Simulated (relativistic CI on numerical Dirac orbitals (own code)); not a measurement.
Line list: Electric-dipole lines, Db⁹⁵⁺

These numbers are calculated, not measured: Dirac-Coulomb-Breit CI, orbitals from a KLI potential per configuration, model QED (radiative potential, 1s self-energy scaled to tabulated hydrogen-like ionisation energies), unscaled Slater integrals (own radial code, finite nucleus).

CI space (outside the closed core 1s2): 2s2 2p6, 2s2 2p5 3s, 2s2 2p5 3p, 2s2 2p5 3d, 2s 2p6 3s, 2s 2p6 3p, 2s2 2p5 4s, 2s2 2p5 4p, 2s 2p6 3d, 2s2 2p5 4d, 2s2 2p5 4f, 2s2 2p4 3s2, 2s2 2p4 3s 3p, 2s2 2p4 3s 3d, 2s2 2p4 3p2, 2s2 2p4 3p 3d. Levels of other configurations are missing.

| λ vac (nm) | Lower | Upper | A (s⁻¹) | E lower (Ry) | E upper (Ry) |
| --- | --- | --- | --- | --- | --- |
| 0.04622 | 2s2 2p6 1S_0 [1] | 2s2 2p5 3d 3D°_1 [53] | 8.68e+15 | 0.00 | 1971.65 |
| 0.06332 | 2s2 2p6 1S_0 [1] | 2s2 2p5 3d 1P°_1 [17] | 1.21e+16 | 0.00 | 1439.08 |
| 0.13942 | 2s2 2p5 3p 3D_2 [4] | 2s2 2p5 4d 3F°_3 [35] | 3.68e+14 | 1223.97 | 1877.59 |
| 0.14451 | 2s2 2p5 3d 3F°_3 [11] | 2s 2p6 3d 3D_2 [59] | 6.29e+14 | 1402.74 | 2033.32 |
| 0.14453 | 2s2 2p5 3d 3F°_4 [14] | 2s 2p6 3d 3D_3 [60] | 5.77e+14 | 1434.01 | 2064.50 |
| 0.14456 | 2s2 2p5 3p 3D_3 [6] | 2s 2p6 3p 3P°_2 [56] | 6.06e+14 | 1383.79 | 2014.15 |
| 0.14476 | 2s2 2p5 3p 3D_2 [4] | 2s 2p6 3p 3P°_1 [28] | 7.29e+14 | 1223.97 | 1853.47 |
| 0.14477 | 2s2 2p5 3s 3P°_2 [2] | 2s 2p6 3s 3S_1 [26] | 7.07e+14 | 1204.39 | 1833.87 |
| 0.17954 | 2s2 2p5 3p 1P_1 [7] | 2s2 2p5 4d 1D°_2 [39] | 3.69e+14 | 1383.95 | 1891.50 |
| 0.17962 | 2s2 2p5 3p 3D_3 [6] | 2s2 2p5 4d 3F°_4 [38] | 5.84e+14 | 1383.79 | 1891.12 |
| 0.17995 | 2s2 2p5 3p 3P_2 [8] | 2s2 2p5 4d 3D°_3 [40] | 4.67e+14 | 1385.50 | 1891.91 |
| 0.18503 | 2s2 2p5 3d 3F°_2 [52] | 2s2 2p5 4f 3G_3 [81] | 1.19e+15 | 1969.65 | 2462.15 |
| 0.18524 | 2s2 2p5 3d 3F°_3 [11] | 2s2 2p5 4f 3G_4 [42] | 1.18e+15 | 1402.74 | 1894.66 |
| 0.18530 | 2s2 2p5 3d 3P°_1 [12] | 2s2 2p5 4f 3F_2 [44] | 7.31e+14 | 1403.20 | 1894.98 |
| 0.18558 | 2s2 2p5 3d 3D°_2 [13] | 2s2 2p5 4f 3F_3 [45] | 9.44e+14 | 1404.06 | 1895.10 |
| 0.18563 | 2s2 2p5 3d 3D°_2 [13] | 2s2 2p5 4f 3F_2 [44] | 4.13e+14 | 1404.06 | 1894.98 |
| 0.19523 | 2s2 2p5 3d 3F°_4 [14] | 2s2 2p5 4f 3G_5 [46] | 1.19e+15 | 1434.01 | 1900.78 |
| 0.19533 | 2s2 2p5 3d 3P°_2 [54] | 2s2 2p5 4f 3D_3 [85] | 1.12e+15 | 2001.80 | 2468.33 |
| 0.19544 | 2s2 2p5 3d 3F°_3 [55] | 2s2 2p5 4f 3G_4 [84] | 1.19e+15 | 2002.03 | 2468.31 |
| 0.19552 | 2s2 2p5 3d 1D°_2 [15] | 2s2 2p5 4f 1F_3 [48] | 9.68e+14 | 1435.04 | 1901.11 |
| 0.19593 | 2s2 2p5 3d 3D°_3 [16] | 2s2 2p5 4f 3F_4 [49] | 1.06e+15 | 1436.12 | 1901.22 |
| 0.19727 | 2s2 2p5 3d 1P°_1 [17] | 2s2 2p5 4f 1D_2 [47] | 9.41e+14 | 1439.08 | 1901.03 |
| 0.22044 | 2s2 2p5 3p 3D_3 [6] | 2s2 2p5 4s 3P°_2 [22] | 2.55e+14 | 1383.79 | 1797.18 |
| 0.50317 | 2s2 2p5 3s 3P°_2 [2] | 2s2 2p5 3p 3P_2 [8] | 3.40e+13 | 1204.39 | 1385.50 |
| 0.50624 | 2s2 2p5 3s 1P°_1 [3] | 2s2 2p5 3p 3P_2 [8] | 3.33e+13 | 1205.49 | 1385.50 |
| 0.50796 | 2s2 2p5 3s 3P°_2 [2] | 2s2 2p5 3p 3D_3 [6] | 6.60e+13 | 1204.39 | 1383.79 |
| 0.50976 | 2s2 2p5 3p 3D_2 [4] | 2s2 2p5 3d 3F°_3 [11] | 4.76e+13 | 1223.97 | 1402.74 |
| 0.51065 | 2s2 2p5 3s 1P°_1 [3] | 2s2 2p5 3p 1P_1 [7] | 5.43e+13 | 1205.49 | 1383.95 |
| 1.2441 | 2s2 2p5 4s 3P°_2 [22] | 2s2 2p5 4p 3D_3 [30] | 1.57e+13 | 1797.18 | 1870.43 |
| 1.2560 | 2s2 2p5 4p 3D_2 [24] | 2s2 2p5 4d 3F°_3 [35] | 1.37e+13 | 1805.03 | 1877.59 |

Terms are leading LS components. Brackets give the number of a level in order of energy, since labels repeat. The list gives strong lines, with weight on those to low levels, without lines whose two gauges differ by over a factor of 2.5, among the lowest 85 of 387 levels, so that lines to higher ones, which can be the strongest, are missing. Levels whose partners in the same complex of configurations lie outside the list can be far off, and so can their lines. Rates are taken at the computed energies, electric ones in the length gauge.

At this charge energies of transitions that change n are usually good to better than 1 %, and those within a shell (Δn = 0) to a few per cent.

LS names give the leading component of a level, which can be under half, so a name can repeat, a term be missing and a line seem to break the LS rules.

Run time: the run behind this needed 0.79 s on one thread (processor not recorded).
